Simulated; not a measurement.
Values are calculated unless marked as measured or tabulated.
Ra9+, configuration [Xe] 4f14 5d10 6s1. Level of theory: non-relativistic Kohn-Sham, TPSS, spin-polarised, spherical densities, point nucleus; open shells are filled with parallel spins first (spin-orbit coupling, left out, can overturn this in heavy ions); meta-GGA in the generalised Kohn-Sham scheme; relativity is left out, which matters for an element this heavy (a radial shooting solver on a logarithmic mesh with Libxc functionals).

Normalised radial functions P(r) = r R(r), r in bohr:

```
   r/bohr * 6s up (the largest magnitude, 0.953, reaches the edge; | marks zero)
0.0006575                             |*
0.0008839                             |*
 0.001179                             |*
 0.001572                             |*
 0.002114                             | *
  0.00282                             | *
 0.003761                             | *
 0.005056                             |  *
 0.006744                             |  *
 0.009067                             |  *
  0.01209                             |  *
  0.01613                             | *
  0.02169                             *
  0.02892                           * |
  0.03889                        *    |
  0.05186                        *    |
  0.06917                          *  |
    0.093                             |  *
    0.124                             |      *
   0.1654                             |    *
   0.2224                         *   |
   0.2967                  *          |
   0.3989                         *   |
    0.532                             |          *
   0.7096                             |              *
    0.954                             *
    1.272        *                    |
    1.697  *                          |
    2.282             *               |
    3.043                        *    |
    4.091                            *|
    5.457                             *
```

6s up: eigenvalue -122.61 eV, 5 radial nodes at r = 0.0218, 0.0809, 0.200, 0.435, 0.948 bohr, <r> = 1.65 bohr, 90 % of the charge inside 2.29 bohr.

Time and hardware: the calculation behind this needed 0.23 s of wall time on one thread (processor not recorded).
